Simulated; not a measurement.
Reactions of CH6BClSi (`B[SiH2]CCl`).

Isolated molecules relaxed with PBE0-D4/def2-TZVP; ΔE leaves out vibrations. CCSD(T)/CBS is the MP2 limit (def2-TZVPP, def2-QZVPP) plus CCSD(T) − MP2 in def2-TZVPP, frozen cores. This one scheme is used for every species. Double bonds are as drawn, so ΔE can hold a change between cis and trans. DFT in def2-TZVPP. Elements past krypton have def2 core potentials. For Br, Te outer-core shells are correlated without core-valence functions, which leaves a few kJ/mol of doubt a bond. Scalar relativity is left out up to krypton. One conformer a species, not always the lowest. Close contacts that the SMILES don't draw, and that count in the energies: Cl···B 2.22 Å in `B[SiH2]CCl`.

```json
{"reaction": "`B[SiH2]CCl` + `S[SiH2]Cl` → `S[SiH2]CCl` + `B[SiH2]Cl`", "PBE0-D4 (kJ/mol)": "9"}
{"reaction": "`B[SiH2]CCl` + BH₃ → `B[SiH2]B` + `CCl`", "PBE0-D4 (kJ/mol)": "-1"}
{"reaction": "`B[SiH2]CCl` + `O[SiH2][TeH]` → `B[SiH2][SiH2]O` + `ClC[TeH]`", "PBE0-D4 (kJ/mol)": "106"}
{"reaction": "`B[SiH2]CCl` + `CC(Cl)/C=C/O` → `B[SiH2]/C=C/O` + `CC(Cl)CCl`", "PBE0-D4 (kJ/mol)": "-28"}
{"reaction": "`B[SiH2]CCl` + `C=CS[SiH3]` → `BSC=C` + `[SiH3][SiH2]CCl`", "PBE0-D4 (kJ/mol)": "-76"}
{"reaction": "`B[SiH2]CCl` + `[SiH3]CCBr` → `ClC[SiH2]Br` + `BCC[SiH3]`", "PBE0-D4 (kJ/mol)": "-150"}
```

(1) Give the CCSD(T)/CBS values in the same order. (Estimate.)

Largest T1 diagnostic: 0.015, for `B[SiH2]B`.

## Answers

(1) The program gave: 0, 0, 100, -17, -77, -162 kJ/mol.

Wall-clock times of runs on species here (4 to 13 atoms): PBE0-D4/def2-TZVPP single point (19 runs), 0.45 to 7 s each on 2 to 4 threads, plus one NVIDIA H100 GPU for one of the runs; PBE0-D4/def2-TZVP vibrational analysis (14 runs), 3.5 s to 3.8 min each on 2 to 4 threads. They ran on various AMD EPYC, Arm Neoverse and Intel Xeon processors (where recorded). Some hosts and some GPUs were shared, and the program was a development build.
